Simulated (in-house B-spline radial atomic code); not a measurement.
The outermost shell (largest non-relativistic mean radius) with and without relativity; Dirac values are averaged over j. Computed with a B-spline radial code for spherical atoms: non-relativistic Hartree-Fock and Dirac-Hartree-Fock, averages of the configuration (point nuclei without relativity, finite nuclei with it).

For ions that NIST doesn't list, the configuration is carried over from the isoelectronic series.

```
 ion       configuration  outermost shell  radius non-relativistic (bohr)  radius Dirac (bohr)  radius change (%)  level non-relativistic (eV)  level Dirac (eV)  spin-orbit splitting (eV)
Ar5+        [Ne] 3s2 3p1               3p                          1.2913                 1.29           -0.10157                      -90.377           -90.418                    0.28906
Co5+            [Ar] 3d4               3d                         0.82285              0.82525            0.29143                     -102.454           -101.96                    0.25755
Ni5+            [Ar] 3d5               3d                         0.78861              0.79094            0.29525                     -106.153           -105.62                    0.31868
Cu5+            [Ar] 3d6               3d                         0.75726              0.75953            0.29903                     -109.807           -109.23                    0.39027
Ga5+            [Ar] 3d8               3d                         0.70185                0.704            0.30642                     -116.994           -116.32                    0.56971
Sr5+   [Ar] 3d10 4s2 4p3               4p                          1.4176               1.4092           -0.59153                      -86.645           -86.993                     1.4952
Zr5+   [Ar] 3d10 4s2 4p5               4p                          1.2954               1.2869           -0.65956                      -96.778           -97.216                      2.106
Nb5+   [Ar] 3d10 4s2 4p6               4p                          1.2428               1.2342           -0.69621                     -101.952           -102.44                     2.4711
Rh5+            [Kr] 4d4               4d                          1.2487               1.2565            0.62739                      -79.663           -78.846                    0.56127
Xe5+   [Kr] 4d10 5s2 5p1               5p                          1.9224               1.8988             -1.228                      -64.072           -64.649                      1.952
Hf5+           [Xe] 4f13               5p                           1.311               1.2679            -3.2883                      -98.980           -102.21                     9.2957
 W5+       [Xe] 4f14 5d1               5d                          1.5763               1.5952              1.201                      -64.809           -63.349                     1.0204
Po5+  [Xe] 4f14 5d10 6s1               6s                          2.0656               1.8661            -9.6574                      -62.177           -69.417                          -
Mc5+   [Rn] 5f14 6d9 7s1               7s                          2.3436               1.8667            -20.348                      -54.996           -71.531                          -
```

Time and hardware: 28 timed runs behind this needed 0.03 to 1.9 s of wall time each (median 0.42 s), on one thread (processor not recorded).
